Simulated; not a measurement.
Values are calculated unless marked as measured or tabulated.
Question: Code: a radial shooting solver on a logarithmic mesh with Libxc functionals. Model: scalar-relativistic Kohn-Sham, PBE, spin-unpolarised, spherical densities, finite nucleus; Fermi nuclear charge, rms radius of each element as measured or else 0.836 A^(1/3) + 0.57 fm. Each species is in its NIST ground configuration. Rank Tl, Os, At, Hf, Po, W, Bi, Hg, Au, Ir, Re, Pt, Rn, Ta, Pb by mean radius of the outermost orbital (bohr), largest first.

Answer: Tl 3.85, Hf 3.45, Pb 3.38, Ta 3.30, W 3.18, Re 3.07, Bi 3.06, Os 2.98, Pt 2.93, Ir 2.90, Au 2.87, Po 2.82, Hg 2.70, At 2.63, Rn 2.48.

Run times: 30 timed runs behind this took 0.11 to 0.14 s of wall time each (median 0.12 s), on one thread (processor not recorded).
